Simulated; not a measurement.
# Nudged elastic band run: FH7O3SiZr

Input file:

```yaml
crystal:
  periodic: [false, false, false]
  atoms:
    - { symbol: Zr, position_ang: [-0.407774, 0.513404, 0.077886] }
    - { symbol: O, position_ang: [-0.667925, 0.876657, 1.954209] }
    - { symbol: H, position_ang: [-0.833781, 0.961887, 2.894301] }
    - { symbol: F, position_ang: [1.355228, 1.116379, -0.426336] }
    - { symbol: O, position_ang: [-1.710926, 1.463888, -0.980008] }
    - { symbol: H, position_ang: [-2.416532, 1.933607, -1.427187] }
    - { symbol: O, position_ang: [-0.516938, -1.387924, -0.267256] }
    - { symbol: H, position_ang: [-0.724658, -2.302104, -0.468456] }
    - { symbol: Si, position_ang: [1.830559, -3.127384, 1.449281] }
    - { symbol: H, position_ang: [0.582477, -3.911729, 1.224058] }
    - { symbol: H, position_ang: [2.437374, -2.759217, 0.141555] }
    - { symbol: H, position_ang: [2.788121, -3.976009, 2.215642] }
    - { symbol: H, position_ang: [1.520577, -1.905952, 2.241509] }
basis:
  gaussian: { orbitals: def2-SVP }
hamiltonian:
  xc: b3lyp
neb:
  order_check: false
  images: 9
  f_tol: 0.03
  max_iterations: 47
  final_atoms:
    - { symbol: Zr, position_ang: [-0.21308113, -0.59290602, -0.18291167] }
    - { symbol: O, position_ang: [-0.38998687, -0.32838764, 2.18322022] }
    - { symbol: H, position_ang: [-1.21490845, -0.8134792, 2.36210443] }
    - { symbol: F, position_ang: [-0.14755928, -1.27195011, -1.97827885] }
    - { symbol: O, position_ang: [0.26357253, 1.26768807, -0.32951275] }
    - { symbol: H, position_ang: [0.22253075, 2.22689685, -0.3182718] }
    - { symbol: O, position_ang: [-1.99591286, -1.26070654, 0.36608917] }
    - { symbol: H, position_ang: [-2.75960136, -1.59323134, -0.11967761] }
    - { symbol: Si, position_ang: [1.95316096, -2.10698445, 0.78544352] }
    - { symbol: H, position_ang: [1.75277668, -3.59461019, 0.7000326] }
    - { symbol: H, position_ang: [3.29924645, -1.83618971, 0.17905555] }
    - { symbol: H, position_ang: [2.15140536, -1.85956879, 2.27110357] }
    - { symbol: H, position_ang: [0.31415922, -0.74106794, 2.71080163] }
  initial_path:
    images:
      - { positions_ang: [[-0.407774, 0.513404, 0.077886], [-0.667925, 0.876657, 1.954209], [-0.833781, 0.961887, 2.894301], [1.355228, 1.116379, -0.426336], [-1.710926, 1.463888, -0.980008], [-2.416532, 1.933607, -1.427187], [-0.516938, -1.387924, -0.267256], [-0.724658, -2.302104, -0.468456], [1.830559, -3.127384, 1.449281], [0.582477, -3.911729, 1.224058], [2.437374, -2.759217, 0.141555], [2.788121, -3.976009, 2.215642], [1.520577, -1.905952, 2.241509]] }
      - { positions_ang: [[-0.32863058, 0.40832571, 0.0598059], [-0.52818626, 0.70754898, 2.04471172], [-0.84152902, 0.72065405, 2.86840596], [1.45279906, 0.88837497, -0.48199973], [-1.56868397, 1.50401445, -0.92689022], [-2.32546914, 1.83285552, -1.32488708], [-0.61324817, -1.45296797, -0.34465678], [-0.86756234, -2.27469, -0.34791754], [1.76916344, -2.96222814, 1.34322194], [0.60663835, -3.83062915, 1.14579267], [2.49234773, -2.69985774, 0.13057451], [2.61585211, -3.5980936, 2.23362462], [1.3723108, -1.74780408, 2.22941201]] }
      - { positions_ang: [[-0.24948716, 0.30324743, 0.04172581], [-0.38844752, 0.53844095, 2.13521444], [-0.84927705, 0.4794211, 2.84251093], [1.55037012, 0.66037094, -0.53766345], [-1.42644194, 1.5441409, -0.87377244], [-2.23440628, 1.73210404, -1.22258717], [-0.70955835, -1.51801193, -0.42205756], [-1.01046669, -2.24727599, -0.22737907], [1.70776788, -2.79707228, 1.23716289], [0.63079969, -3.7495293, 1.06752734], [2.54732147, -2.64049849, 0.11959402], [2.44358323, -3.2201782, 2.25160724], [1.2240446, -1.58965615, 2.21731503]] }
      - { positions_ang: [[-0.17034373, 0.19816914, 0.02364571], [-0.24870879, 0.36933293, 2.22571715], [-0.85702507, 0.23818814, 2.81661589], [1.64794117, 0.4323669, -0.59332718], [-1.28419991, 1.58426735, -0.82065465], [-2.14334343, 1.63135256, -1.12028725], [-0.80586852, -1.5830559, -0.49945834], [-1.15337103, -2.21986199, -0.10684061], [1.64637232, -2.63191642, 1.13110383], [0.65496104, -3.66842946, 0.98926201], [2.6022952, -2.58113923, 0.10861353], [2.27131434, -2.8422628, 2.26958986], [1.0757784, -1.43150823, 2.20521804]] }
      - { positions_ang: [[-0.09120031, 0.09309085, 0.00556562], [-0.10897005, 0.20022491, 2.31621987], [-0.8647731, -0.00304481, 2.79072086], [1.74551223, 0.20436287, -0.64899091], [-1.14195788, 1.6243938, -0.76753687], [-2.05228057, 1.53060108, -1.01798734], [-0.90217869, -1.64809986, -0.57685911], [-1.29627537, -2.19244799, 0.01369785], [1.58497675, -2.46676056, 1.02504477], [0.67912238, -3.58732961, 0.91099668], [2.65726894, -2.52177998, 0.09763304], [2.09904546, -2.46434741, 2.28757248], [0.92751221, -1.2733603, 2.19312105]] }
      - { positions_ang: [[-0.01205689, -0.01198743, -0.01251448], [0.03076869, 0.03111688, 2.40672259], [-0.87252112, -0.24427776, 2.76482582], [1.84308329, -0.02364116, -0.70465464], [-0.99971584, 1.66452025, -0.71441909], [-1.96121771, 1.4298496, -0.91568742], [-0.99848887, -1.71314383, -0.65425989], [-1.43917971, -2.16503399, 0.13423632], [1.52358119, -2.3016047, 0.91898572], [0.70328373, -3.50622976, 0.83273136], [2.71224267, -2.46242072, 0.08665255], [1.92677657, -2.08643201, 2.3055551], [0.77924601, -1.11521238, 2.18102407]] }
      - { positions_ang: [[-0.05226174, -0.12817115, -0.04659392], [-0.05338242, -0.04078402, 2.36202212], [-0.94099859, -0.35811805, 2.68428154], [1.44495478, -0.27330295, -0.95937948], [-0.74705817, 1.58515381, -0.63743782], [-1.52446802, 1.58925905, -0.7962043], [-1.19797367, -1.62265637, -0.45019008], [-1.70326404, -2.05067346, 0.08345353], [1.60949715, -2.26268065, 0.89227728], [0.91318232, -3.52390585, 0.80619161], [2.82964343, -2.33717452, 0.10513315], [1.97170233, -2.04105936, 2.29866479], [0.68622865, -1.04038349, 2.28697958]] }
      - { positions_ang: [[-0.09246659, -0.24435487, -0.08067335], [-0.13753354, -0.11268493, 2.31732164], [-1.00947605, -0.47195833, 2.60373727], [1.04682626, -0.52296474, -1.21410432], [-0.49440049, 1.50578738, -0.56045655], [-1.08771832, 1.7486685, -0.67672117], [-1.39745846, -1.53216891, -0.24612027], [-1.96734837, -1.93631293, 0.03267075], [1.6954131, -2.2237566, 0.86556884], [1.12308091, -3.54158193, 0.77965185], [2.94704419, -2.21192832, 0.12361375], [2.01662809, -1.99568672, 2.29177449], [0.59321129, -0.9655546, 2.39293509]] }
      - { positions_ang: [[-0.13267143, -0.36053858, -0.11475279], [-0.22168465, -0.18458583, 2.27262117], [-1.07795352, -0.58579862, 2.52319299], [0.64869775, -0.77262653, -1.46882916], [-0.24174282, 1.42642094, -0.48347528], [-0.65096863, 1.90807795, -0.55723805], [-1.59694326, -1.44168145, -0.04205045], [-2.2314327, -1.8219524, -0.01811204], [1.78132905, -2.18483255, 0.8388604], [1.3329795, -3.55925802, 0.7531121], [3.06444494, -2.08668212, 0.14209435], [2.06155384, -1.95031408, 2.28488418], [0.50019393, -0.89072572, 2.4988906]] }
      - { positions_ang: [[-0.17287628, -0.4767223, -0.14883223], [-0.30583576, -0.25648674, 2.22792069], [-1.14643099, -0.69963891, 2.44264871], [0.25056923, -1.02228832, -1.72355401], [0.01091486, 1.34705451, -0.40649401], [-0.21421894, 2.0674874, -0.43775493], [-1.79642806, -1.35119399, 0.16201936], [-2.49551703, -1.70759187, -0.06889483], [1.867245, -2.1459085, 0.81215196], [1.54287809, -3.5769341, 0.72657235], [3.1818457, -1.96143591, 0.16057495], [2.1064796, -1.90494144, 2.27799387], [0.40717658, -0.81589683, 2.60484612]] }
      - { positions_ang: [[-0.21308113, -0.59290602, -0.18291167], [-0.38998687, -0.32838764, 2.18322022], [-1.21490845, -0.8134792, 2.36210443], [-0.14755928, -1.27195011, -1.97827885], [0.26357253, 1.26768807, -0.32951275], [0.22253075, 2.22689685, -0.3182718], [-1.99591286, -1.26070654, 0.36608917], [-2.75960136, -1.59323134, -0.11967761], [1.95316096, -2.10698445, 0.78544352], [1.75277668, -3.59461019, 0.7000326], [3.29924645, -1.83618971, 0.17905555], [2.15140536, -1.85956879, 2.27110357], [0.31415922, -0.74106794, 2.71080163]] }
```

Command:

```bash
$ dft run input.yaml --threads 4 --pin off --max-ram 5120MiB --backend cpu --events-out ev --progress --plain --runs-dir out
```

Output, in part (warnings, iteration lines, the closing report on the highest movable image, with atoms numbered from 0):

```
NEB end point (image 0): max|allowed force component| = 1.291e-2 eV/Å (the criterion of neb.relax_end_points is 1.000e-2)
NEB end point (image 10): max|allowed force component| = 1.749e-2 eV/Å (the criterion of neb.relax_end_points is 1.000e-2)
NEB iter   1: max|band force component| = 5.092e1 eV/Å  barrier→ = 13.4850 eV  barrier← = 12.2704 eV  Δτ_max = 0.2000 Å  (316 SCF iters)
NEB iter   2: max|band force component| = 8.976e0 eV/Å  barrier→ = 3.1722 eV  barrier← = 1.9577 eV  Δτ_max = 0.2000 Å  (315 SCF iters)
NEB iter   3: max|band force component| = 5.780e0 eV/Å  barrier→ = 2.5259 eV  barrier← = 1.3113 eV  Δτ_max = 0.2000 Å  (296 SCF iters)
NEB iter   4: max|band force component| = 3.054e0 eV/Å  barrier→ = 2.3690 eV  barrier← = 1.1544 eV  Δτ_max = 0.1994 Å  (284 SCF iters)
NEB iter   5: max|band force component| = 1.189e0 eV/Å  barrier→ = 2.0387 eV  barrier← = 0.8241 eV  Δτ_max = 0.2000 Å  (277 SCF iters)
NEB iter   6: max|band force component| = 1.489e0 eV/Å  barrier→ = 1.9213 eV  barrier← = 0.7067 eV  Δτ_max = 0.1026 Å  (276 SCF iters)
NEB iter   7: max|band force component| = 1.353e0 eV/Å  barrier→ = 1.8636 eV  barrier← = 0.6491 eV  Δτ_max = 0.1003 Å  (274 SCF iters)
NEB iter   8: max|band force component| = 8.343e-1 eV/Å  barrier→ = 1.8029 eV  barrier← = 0.5883 eV  Δτ_max = 0.1003 Å  (268 SCF iters)
NEB iter   9: max|band force component| = 5.350e-1 eV/Å  barrier→ = 1.7807 eV  barrier← = 0.5661 eV  Δτ_max = 0.0997 Å  (275 SCF iters)
NEB iter  10: max|band force component| = 4.410e-1 eV/Å  barrier→ = 1.7502 eV  barrier← = 0.5356 eV  CI = image 6  Δτ_max = 0.1001 Å  (270 SCF iters)
NEB iter  11: max|band force component| = 3.684e-1 eV/Å  barrier→ = 1.7488 eV  barrier← = 0.5342 eV  CI = image 6  Δτ_max = 0.1012 Å  (272 SCF iters)
NEB iter  12: max|band force component| = 7.030e-1 eV/Å  barrier→ = 1.7759 eV  barrier← = 0.5614 eV  CI = image 6  Δτ_max = 0.1002 Å  (268 SCF iters)
NEB iter  13: max|band force component| = 7.765e-1 eV/Å  barrier→ = 1.7948 eV  barrier← = 0.5803 eV  CI = image 6  Δτ_max = 0.2000 Å  (275 SCF iters)
NEB iter  14: max|band force component| = 7.605e-1 eV/Å  barrier→ = 1.9088 eV  barrier← = 0.6942 eV  CI = image 6  Δτ_max = 0.2000 Å  (273 SCF iters)
NEB iter  15: max|band force component| = 5.423e-1 eV/Å  barrier→ = 1.9808 eV  barrier← = 0.7662 eV  CI = image 6  Δτ_max = 0.1848 Å  (275 SCF iters)
NEB iter  16: max|band force component| = 5.918e-1 eV/Å  barrier→ = 1.9860 eV  barrier← = 0.7714 eV  CI = image 6  Δτ_max = 0.0960 Å  (271 SCF iters)
NEB iter  17: max|band force component| = 6.890e-1 eV/Å  barrier→ = 1.9671 eV  barrier← = 0.7525 eV  CI = image 6  Δτ_max = 0.0466 Å  (260 SCF iters)
NEB iter  18: max|band force component| = 2.036e-1 eV/Å  barrier→ = 1.9577 eV  barrier← = 0.7432 eV  CI = image 6  Δτ_max = 0.0931 Å  (280 SCF iters)
NEB iter  19: max|band force component| = 1.693e-1 eV/Å  barrier→ = 1.9528 eV  barrier← = 0.7383 eV  CI = image 6  Δτ_max = 0.0941 Å  (274 SCF iters)
NEB iter  20: max|band force component| = 2.696e-1 eV/Å  barrier→ = 1.9512 eV  barrier← = 0.7367 eV  CI = image 6  Δτ_max = 0.0466 Å  (275 SCF iters)
NEB iter  21: max|band force component| = 1.317e-1 eV/Å  barrier→ = 1.9496 eV  barrier← = 0.7351 eV  CI = image 6  Δτ_max = 0.0762 Å  (271 SCF iters)
NEB iter  22: max|band force component| = 1.184e-1 eV/Å  barrier→ = 1.9487 eV  barrier← = 0.7342 eV  CI = image 6  Δτ_max = 0.0932 Å  (282 SCF iters)
NEB iter  23: max|band force component| = 1.073e-1 eV/Å  barrier→ = 1.9481 eV  barrier← = 0.7336 eV  CI = image 6  Δτ_max = 0.0933 Å  (283 SCF iters)
NEB iter  24: max|band force component| = 1.388e-1 eV/Å  barrier→ = 1.9477 eV  barrier← = 0.7332 eV  CI = image 6  Δτ_max = 0.0466 Å  (279 SCF iters)
NEB iter  25: max|band force component| = 1.007e-1 eV/Å  barrier→ = 1.9473 eV  barrier← = 0.7328 eV  CI = image 6  Δτ_max = 0.0468 Å  (273 SCF iters)
NEB iter  26: max|band force component| = 7.565e-2 eV/Å  barrier→ = 1.9470 eV  barrier← = 0.7324 eV  CI = image 6  Δτ_max = 0.0468 Å  (266 SCF iters)
NEB iter  27: max|band force component| = 1.984e-1 eV/Å  barrier→ = 1.9466 eV  barrier← = 0.7320 eV  CI = image 6  Δτ_max = 0.0235 Å  (284 SCF iters)
NEB iter  28: max|band force component| = 1.282e-1 eV/Å  barrier→ = 1.9463 eV  barrier← = 0.7317 eV  CI = image 6  Δτ_max = 0.0471 Å  (279 SCF iters)
NEB iter  29: max|band force component| = 1.581e-1 eV/Å  barrier→ = 1.9459 eV  barrier← = 0.7313 eV  CI = image 6  Δτ_max = 0.0467 Å  (281 SCF iters)
NEB iter  30: max|band force component| = 1.939e-1 eV/Å  barrier→ = 1.9454 eV  barrier← = 0.7308 eV  CI = image 6  Δτ_max = 0.0945 Å  (279 SCF iters)
NEB iter  31: max|band force component| = 2.491e-1 eV/Å  barrier→ = 1.9449 eV  barrier← = 0.7303 eV  CI = image 6  Δτ_max = 0.0467 Å  (278 SCF iters)
NEB iter  32: max|band force component| = 6.503e-2 eV/Å  barrier→ = 1.9442 eV  barrier← = 0.7296 eV  CI = image 6  Δτ_max = 0.0938 Å  (264 SCF iters)
NEB iter  33: max|band force component| = 8.109e-2 eV/Å  barrier→ = 1.9432 eV  barrier← = 0.7286 eV  CI = image 6  Δτ_max = 0.0467 Å  (263 SCF iters)
NEB iter  34: max|band force component| = 8.398e-2 eV/Å  barrier→ = 1.9416 eV  barrier← = 0.7271 eV  CI = image 6  Δτ_max = 0.0233 Å  (272 SCF iters)
NEB iter  35: max|band force component| = 7.049e-2 eV/Å  barrier→ = 1.9407 eV  barrier← = 0.7261 eV  CI = image 6  Δτ_max = 0.0233 Å  (277 SCF iters)
NEB iter  36: max|band force component| = 5.674e-2 eV/Å  barrier→ = 1.9396 eV  barrier← = 0.7251 eV  CI = image 6  Δτ_max = 0.0233 Å  (268 SCF iters)
NEB iter  37: max|band force component| = 6.026e-2 eV/Å  barrier→ = 1.9386 eV  barrier← = 0.7240 eV  CI = image 6  Δτ_max = 0.0116 Å  (268 SCF iters)
NEB iter  38: max|band force component| = 4.440e-2 eV/Å  barrier→ = 1.9380 eV  barrier← = 0.7234 eV  CI = image 6  Δτ_max = 0.0117 Å  (247 SCF iters)
NEB iter  39: max|band force component| = 3.384e-2 eV/Å  barrier→ = 1.9374 eV  barrier← = 0.7228 eV  CI = image 6  Δτ_max = 0.0116 Å  (240 SCF iters)
NEB iter  40: max|band force component| = 4.534e-2 eV/Å  barrier→ = 1.9368 eV  barrier← = 0.7223 eV  CI = image 6  Δτ_max = 0.0058 Å  (248 SCF iters)
NEB iter  41: max|band force component| = 3.124e-2 eV/Å  barrier→ = 1.9365 eV  barrier← = 0.7220 eV  CI = image 6  Δτ_max = 0.0058 Å  (215 SCF iters)
NEB iter  42: max|band force component| = 2.989e-2 eV/Å  barrier→ = 1.9362 eV  barrier← = 0.7217 eV  CI = image 6  Δτ_max = 0.0000 Å  (489 SCF iters)
Total energy: -18127.20466107 eV, -666.1624842339 hartree
Atom 0 at    -0.206510    -0.312608    -0.057791 Å, force    -0.004365    -0.002355    -0.003433 eV/Å
Atom 1 at     0.013422     0.076634     2.057398 Å, force     0.024580    -0.028634     0.001781 eV/Å
Atom 2 at    -0.595197     0.073496     2.811240 Å, force    -0.002052    -0.003130     0.000562 eV/Å
Atom 3 at     1.180886    -0.267157    -1.381362 Å, force     0.001068    -0.009695    -0.010725 eV/Å
Atom 4 at    -1.091308     1.360852    -0.381716 Å, force    -0.005641     0.001009     0.009074 eV/Å
Atom 5 at    -1.493139     2.208282    -0.585895 Å, force     0.008063     0.000757    -0.009337 eV/Å
Atom 6 at    -1.476932    -1.695683    -0.406439 Å, force    -0.003655    -0.002427     0.014766 eV/Å
Atom 7 at    -2.086707    -2.349301    -0.755853 Å, force    -0.002753     0.002332    -0.001469 eV/Å
Atom 8 at     1.797020    -2.337880     1.310972 Å, force     0.006789     0.001981    -0.004790 eV/Å
Atom 9 at     1.192640    -3.632620     0.844172 Å, force     0.005328     0.003412    -0.014490 eV/Å
Atom 10 at     3.045244    -2.139427     0.504388 Å, force     0.003779     0.008561     0.011827 eV/Å
Atom 11 at     2.274005    -2.625477     2.710743 Å, force    -0.009814    -0.008452     0.002564 eV/Å
Atom 12 at     0.682376    -0.863608     1.959341 Å, force    -0.021325     0.036643     0.003669 eV/Å
Dipole moment:    -1.056775     0.448469     0.245244 e Å
```

The run converged. The profile has 3 maxima (images 2, 6, 9) with wells between them (images 3, 8): this band takes more than one step, which may be the mechanism or a detour left from its start path. A structure lower than the first end lies on the path between it and the top, so the climb from that side starts below the end, which may itself be a saddle point or a shallow side well. Neighbouring images differ by up to 1.8 eV, so the band resolves the path poorly. A vibrational analysis at the climbing image gives 2 clearly imaginary modes (908i, 72i cm⁻¹): a point of higher order. A lower path may pass nearby, or the ends, which weren't checked, may share the extra mode. The orbitals stay closed-shell, which can raise the energy where a bond breaks towards radicals; this wasn't checked here.

Final band (atoms are numbered from 1 in the order of the input):

```tsv
image	path coordinate (Å)	energy (kcal/mol)	Si9–H13 (Å)	Zr1–Si9 (Å)	O2–H13 (Å)
0	0.00	0.0	1.49	4.49	3.55
1	1.37	0.5	1.49	4.35	3.18
2	2.74	0.7	1.49	4.50	3.12
3	4.11	-0.1	1.49	4.43	3.50
4	5.48	0.4	1.49	4.47	2.88
5	6.85	4.0	1.49	3.83	2.31
6	8.22	44.7	1.96	3.16	1.16
7	9.75	32.1	2.60	2.88	0.97
8	11.27	28.3	2.86	2.82	0.97
9	12.80	30.0	2.70	2.84	0.97
10	14.33	28.0	2.87	2.81	0.97
```

Time of the run: 20 min on 4 threads of Arm Neoverse V2, with other jobs on the host, peak memory 0.38 GiB.
